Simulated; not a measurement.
Q: Charge is removed step by step from the 6p (averaged over the sub-levels emptied) level of Md, starting from [Rn] 5f13 7s2. Code: a radial shooting solver on a logarithmic mesh with Libxc functionals. Model: Dirac Kohn-Sham, BLYP, spin-unpolarised, spherical densities, point nucleus; open shells are shared between the two j in proportion to 2j + 1. At the starting occupation the eigenvalue is -26.903 eV. Estimate the energy to remove one whole electron from this level, the eigenvalue at the end, and how far E(n) bends from a straight line.

A: Delta-SCF 32.144 eV; final eigenvalue -37.647 eV; the deviation from the straight line is -1.346 eV at 0.5 electron removed, the largest on the grid computed. Slater's transition state (half an electron removed) gives 32.080 eV. Integrating minus the eigenvalue over the occupation (Janak's theorem) gives 32.144 eV. The mean slope of the eigenvalue, de/dn, is 10.7 eV per electron.

Timing: 9 timed runs behind this took 0.28 to 0.31 s of wall time each (median 0.29 s), on one thread (processor not recorded).
